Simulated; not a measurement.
C12H16OTi⁻, that is TiCp2Me(OMe) with one electron more. The state is a doublet with charge -1. Geometry r2SCAN-D4/def2-SVP, that of the neutral singlet; atoms count from 1.

```tsv
atom	x (Å)	y (Å)	z (Å)
Ti1	-0.030	-0.090	0.082
C2	-1.906	1.412	0.054
C3	-1.343	1.442	-1.242
C4	-0.040	2.003	-1.141
C5	0.198	2.317	0.215
C6	-0.942	1.934	0.963
H7	-2.900	1.048	0.313
H8	-1.820	1.097	-2.158
H9	0.665	2.126	-1.963
H10	1.122	2.720	0.630
H11	-1.066	2.055	2.039
C12	0.410	-2.222	1.116
C13	-0.804	-2.368	0.401
C14	-1.775	-1.529	1.003
C15	-1.156	-0.859	2.089
C16	0.197	-1.282	2.154
H17	1.364	-2.681	0.859
H18	-0.968	-3.019	-0.457
H19	-2.810	-1.418	0.680
H20	-1.637	-0.148	2.760
H21	0.952	-0.917	2.851
C22	-0.020	-0.981	-1.895
H23	0.633	-1.868	-1.851
H24	0.424	-0.261	-2.602
H25	-1.004	-1.288	-2.287
O26	1.791	-0.025	0.075
C27	2.876	0.575	-0.536
H28	3.041	0.149	-1.547
H29	3.799	0.408	0.052
H30	2.749	1.671	-0.658
```

Single mean-field runs in def2-TZVP are fitted with def2-universal-jkfit. The highest occupied level of the charge -1 doublet lies above zero (up to 1.08 eV). Energy differences disagree on whether the electron is bound (positive means bound): 0.12 eV (vertical, to the charge 0 singlet, at PBE0-D4/def2-TZVP), but -0.10 eV at PBE-D4/def2-TZVP.

Estimate the Mulliken populations of the heavy atoms from the PBE0/def2-TZVP orbitals of the program.


```
atom  charge (e)  spin (α − β)  d electrons
 Ti1        0.84          0.96         2.62
  C2       -0.21         -0.01            –
  C3       -0.10         -0.01            –
  C4       -0.21          0.01            –
  C5       -0.20          0.04            –
  C6       -0.17         -0.02            –
 C12       -0.16          0.00            –
 C13       -0.17         -0.01            –
 C14       -0.19          0.01            –
 C15       -0.20         -0.01            –
 C16       -0.13          0.03            –
 C22       -0.72         -0.05            –
 O26       -0.48          0.03            –
 C27       -0.20          0.00            –
```
Mulliken values and Mayer orders depend strongly on the basis.

Where does the spin sit?

Summed by element: Ti 0.96, C -0.02, H 0.03, O 0.03, of 1 unpaired in all. Largest on single atoms: Ti1 0.96, C22 -0.05, C5 0.04.

And the Mayer bond orders between bonded heavy atoms (over 0.3)?

Ti1–C22 0.68 (2.17 Å); Ti1–O26 0.91 (1.82 Å); C2–C3 1.37 (1.41 Å); C2–C6 1.29 (1.42 Å); C3–C4 1.32 (1.42 Å); C4–C5 1.33 (1.41 Å); C5–C6 1.35 (1.42 Å); C12–C13 1.38 (1.42 Å); C12–C16 1.34 (1.42 Å); C13–C14 1.35 (1.42 Å); C14–C15 1.31 (1.42 Å); C15–C16 1.31 (1.42 Å); O26–C27 1.09 (1.38 Å).
